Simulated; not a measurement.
The numbers below are computed, except where a source is named.
Question: All-electron atom: Es10+ in [Hg] 5f7 6p2 (the NIST ground configuration). Code: a radial shooting solver on a logarithmic mesh with Libxc functionals. Model: non-relativistic Kohn-Sham, LB94 model potential, spin-polarised, spherical densities, point nucleus; open shells are filled with parallel spins first (spin-orbit coupling, left out, can overturn this in heavy ions); relativity is left out, which matters for an element this heavy. Some entries of the table are withheld. Estimate them.

| orbital | occ. | eigenvalue (Ry) | <r> (bohr) | r(max) (bohr) |
|---|---|---|---|---|
| 1s up | 1 | -8629.394 | 0.01526 | 0.01014 |
| 1s down | 1 | -8629.394 | 0.01526 | 0.01014 |
| 2s down | 1 | -1530.726 | 0.06366 | 0.05472 |
| 2s up | 1 | -1530.726 | 0.06366 | 0.05472 |
| 2p up | 3 | -1485.772 | 0.05361 | 0.04229 |
| 2p down | 3 | -1485.768 | 0.05361 | 0.04230 |
| 3s up | 1 | -404.9865 | 0.1575 | 0.1472 |
| 3s down | 1 | -404.9211 | 0.1575 | 0.1472 |
| 3p up | 3 | -382.4534 | 0.1491 | 0.1377 |
| 3p down | 3 | -382.3969 | 0.1491 | 0.1377 |
| 3d up | 5 | -340.1751 | 0.1287 | 0.1069 |
| 3d down | 5 | -340.1430 | 0.1287 | 0.1069 |
| 4s up | 1 | -115.5418 | 0.3319 | 0.3183 |
| 4s down | 1 | -115.5154 | 0.3321 | 0.3184 |
| 4p up | 3 | -104.8178 | 0.3300 | 0.3143 |
| 4p down | 3 | -104.7876 | 0.3301 | 0.3144 |
| 4d up | 5 | -84.71566 | 0.3232 | 0.3007 |
| 4d down | 5 | -84.67424 | 0.3235 | 0.3008 |
| 4f up | 7 | -56.65756 | 0.3044 | 0.2506 |
| 4f down | 7 | -56.59147 | 0.3047 | 0.2507 |
| 5s up | 1 | -34.67824 | 0.6679 | 0.6393 |
| 5s down | 1 | -34.53408 | 0.6667 | 0.6385 |
| 5p up | 3 | -30.30850 | 0.6901 | 0.6546 |
| 5p down | 3 | -30.15556 | 0.6887 | 0.6537 |
| 5d up | 5 | (1) | 0.7461 | 0.6906 |
| 5d down | 5 | (2) | 0.7441 | 0.6894 |
| 6s up | 1 | -13.69843 | 1.332 | 1.281 |
| 6s down | 1 | -13.44920 | 1.331 | 1.277 |
| 5f up | 7 | -13.07264 | 0.9041 | 0.7840 |
| 5f down | 0 | -12.87293 | 0.8995 | 0.7816 |
| 6p up | 2 | -12.15869 | 1.416 | 1.356 |
| 6p down | 0 | -11.90702 | 1.417 | 1.353 |

Answer: 
(1) 5d up eigenvalue (Ry): -22.51962
(2) 5d down eigenvalue (Ry): -22.35009

Run time: the calculation behind this took 0.33 s (wall time) on one thread (processor not recorded).
